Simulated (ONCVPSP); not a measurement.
## Debugging a pseudopotential input (mendelevium (Md), ONCVPSP 4.0.1)

Command:

```bash
oncvpsp.x < Md.dat > Md.out
```

Input:

```
# ATOM AND REFERENCE CONFIGURATION
# atsym  z   nc   nv     iexc    psfile
  Md 101.00   13    5        4      upf
#
#   n    l    f
    1    0    2.00
    2    0    2.00
    2    1    6.00
    3    0    2.00
    3    1    6.00
    3    2   10.00
    4    0    2.00
    4    1    6.00
    4    2   10.00
    4    3   14.00
    5    0    2.00
    5    1    6.00
    5    2   10.00
    5    3   12.50
    6    0    2.00
    6    1    6.00
    6    2    0.50
    7    0    2.00
#
# PSEUDOPOTENTIAL AND OPTIMIZATION
# lmax
    3
#
#   l,   rc,      ep,       ncon, nbas, qcut
    0    2.40    0.00    3    6    5.80
    1    4.80    0.00    4    8    5.90
    2    3.30    0.00    4    8    5.10
    3    0.95    0.00    4    7   11.80
#
# LOCAL POTENTIAL
# lloc, lpopt,  rc(5),   dvloc0
    4    3    0.70   -1.00
#
# VANDERBILT-KLEINMAN-BYLANDER PROJECTORs
# l, nproj, debl
    0    2    0.30
    1    2    2.20
    2    2    1.10
    3    2    3.40
#
# MODEL CORE CHARGE
# icmod, fcfact, rcfact
    3    3.00    1.70
#
# LOG DERIVATIVE ANALYSIS
# epsh1, epsh2, depsh
   -4.00    5.00    0.02
#
# OUTPUT GRID
# rlmax, drl
    6.00    0.01
#
# TEST CONFIGURATIONS
# ncnf
    4
# nvcnf
#   n    l    f
    5
    5    3   13.00
    6    0    2.00
    6    1    6.00
    6    2    0.00
    7    0    2.00
#
    5
    5    3   13.00
    6    0    2.00
    6    1    6.00
    6    2    0.00
    7    0    1.00
#
    5
    5    3   13.00
    6    0    2.00
    6    1    6.00
    6    2    0.00
    7    0    0.00
#
    5
    5    3   12.00
    6    0    2.00
    6    1    6.00
    6    2    1.00
    7    0    1.00
#
```

Output (end):

```

    Fraction of norm inside rc  0.991682
    Optimizing pswf for qcut=   5.79 a_B^-1,  ecut=  16.78 Ha
    Residual kinetic energy error=  1.53D-07 Ha

    Energy error per electron        Cutoff
         Ha          eV             Ha
         0.01000     0.27211        3.77
         0.00100     0.02721        9.13
         0.00010     0.00272       11.93
         0.00001     0.00027       13.86

Calculating optimized projector #   2

 for l=   0

    Fraction of norm inside rc  0.145582
    Optimizing pswf for qcut=   5.79 a_B^-1,  ecut=  16.78 Ha
    Residual kinetic energy error=  2.08D-07 Ha

    Energy error per electron        Cutoff
         Ha          eV             Ha
         0.01000     0.27211        3.02
         0.00100     0.02721        8.67
         0.00010     0.00272       11.77
         0.00001     0.00027       13.86

WARNING wellstate: moderately localized bound state found for n= 7 l=  1
WARNING scattering state with energy  0.05000000
WARNING will be used for the first projector

   Wellstate for l =  1  n =  8
     eigenvalue =   0.0500
     asymptotic potential =   0.5500
     half-point radius = 24.7140

Calculating optimized projector #   1

 for l=   1

    Fraction of norm inside rc  0.999858
    Optimizing pswf for qcut=   5.90 a_B^-1,  ecut=  17.41 Ha
    Residual kinetic energy error=  5.37D-13 Ha
 ERROR pspot:  first pseudo wave function has node,          program will stop
 ERROR pspot: try changing psp parameters for this l
```

Question: This input was made by a single change from one that runs to its end. What was changed?

Answer: The change: rc of l = 1 set to 4.80 bohr. The program stops during the generation: "ERROR pspot: first pseudo wave function has node, program will stop". Messages: WARNING scattering state with energy 0.05000000; WARNING wellstate: moderately localized bound state found for n= 7 l= 1; WARNING will be used for the first projector.

Time and hardware: of two timed runs behind this (1 unconverged or failed), the shorter lasted 1.3 s of wall time and the longer 9.2 s, on one thread (processor not recorded).
